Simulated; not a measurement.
Q: The mean radii <r> (bohr) of the occupied orbitals of an atom or ion are listed with their occupations. All-electron calculation, scalar-relativistic Kohn-Sham, r2SCAN, spin-polarised, spherical densities, finite nucleus; meta-GGA in the generalised Kohn-Sham scheme; Fermi nuclear charge, rms radius of each element as measured or else 0.836 A^(1/3) + 0.57 fm. Program: a radial shooting solver on a logarithmic mesh with Libxc functionals.

| orbital | occ. | <r> |
|---|---|---|
| 1s down | 1 | 0.01240 |
| 1s up | 1 | 0.01240 |
| 2s down | 1 | 0.05198 |
| 2s up | 1 | 0.05198 |
| 2p up | 3 | 0.04935 |
| 2p down | 3 | 0.04935 |
| 3s up | 1 | 0.1342 |
| 3s down | 1 | 0.1342 |
| 3p up | 3 | 0.1400 |
| 3p down | 3 | 0.1400 |
| 3d up | 5 | 0.1279 |
| 3d down | 5 | 0.1279 |
| 4s up | 1 | 0.2888 |
| 4s down | 1 | 0.2888 |
| 4p up | 3 | 0.3136 |
| 4p down | 3 | 0.3136 |
| 4d up | 5 | 0.3245 |
| 4d down | 5 | 0.3245 |
| 4f up | 7 | 0.3157 |
| 4f down | 7 | 0.3156 |
| 5s up | 1 | 0.5920 |
| 5s down | 1 | 0.5897 |
| 5p up | 3 | 0.6682 |
| 5p down | 3 | 0.6655 |
| 5d up | 5 | 0.7708 |
| 5d down | 5 | 0.7688 |
| 6s up | 1 | 1.268 |
| 6s down | 1 | 1.288 |
| 6p up | 3 | 1.536 |
| 6p down | 3 | 1.566 |
| 5f up | 7 | 1.068 |
| 5f down | 1 | 1.094 |

Name the element and its charge. Open shells, if any, are filled with parallel spins first.

A: Z = 98, californium, charge +4: Cf4+ in [Rn] 5f8. The 1s radius gives Z: for a bare nucleus <r> = (2 gamma + 1)/(2Z) with gamma = sqrt(1 - (Z/c)^2), 0.01223 bohr for Z = 98, and screening makes it slightly larger (0.01240 here). The occupations add up to 94, and the charge is Z minus that.

Run time: the calculation behind this needed 0.29 s of wall time on one thread (processor not recorded).
